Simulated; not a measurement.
## Energy profile

The step: CH₆Si ([CH3][SiH3]) + H₂O + NH₃ → SiNH₅ ([NH2][SiH3]) + CH₄ + H₂O; bonds formed: Si1–N7, C2–H8, H6–O9; bonds broken: Si1–C2, H6–N7, H8–O9 (atoms numbered as in the saddle structure below).

Si1  (-0.756, 0.403, -1.052)
C2  (0.613, -1.456, -0.146)
H3  (-1.473, 1.594, -1.656)
H4  (-1.871, -0.265, -0.346)
H5  (-0.127, -0.193, -2.249)
H6  (0.122, 1.003, 1.072)
N7  (0.314, 1.453, 0.033)
H8  (0.148, -0.681, 1.034)
O9  (0.005, -0.015, 1.985)
H10  (0.988, -2.110, 0.657)
H11  (-0.013, -2.099, -0.771)
H12  (1.502, -1.191, -0.731)
H13  (1.301, 1.299, -0.149)
H14  (0.107, 2.443, -0.045)
H15  (-0.860, -0.184, 2.365)
(Å)

Electronic energies by CCSD(T) at an estimated basis limit (MP2 extrapolated from triple and quadruple zeta, plus CCSD(T) − MP2 in triple zeta), on PBE0-D4/def2-TZVP structures; CH11NOSi, closed shell; no counterpoise correction. Basis: def2-TZVPP and def2-QZVPP; cores frozen in the correlated methods. Extrapolation: Hartree–Fock as exp(−7.88 √X), correlation as X^−2.97.

**Question.** Give the profile in kJ/mol, counted from the separated reactants. (To be estimated.)

**Answer.** By the calculation:
| point | kJ/mol |
| --- | --- |
| separated: CH6Si (linked as [CH3][SiH3]; Si1, C2, H3, H4, H5, H10, H11, H12; singlet) + NH3 (H6, N7, H13, H14; singlet) + H2O (H8, O9, H15; singlet) | 0.0 |
| start structure | -39.5 |
| saddle | 197.9 |
| end structure | -76.4 |
| separated: SiNH5 (linked as [NH2][SiH3]; Si1, H3, H4, H5, N7, H13, H14; singlet) + CH4 (C2, H8, H10, H11, H12; singlet) + H2O (H6, O9, H15; singlet) | -48.1 |

T1 diagnostic: at most 0.011.

For scale, one of the runs: CCSD(T)/def2-TZVPP, 289 basis functions, launched by `dft run in.yaml --threads 8 --pin off --events-out ev --progress --plain --max-ram 19148MiB`. Hardware: 8 CPU threads of an Arm Neoverse V2, shared host. Wall time 100 s; peak host memory 9.2 GiB.
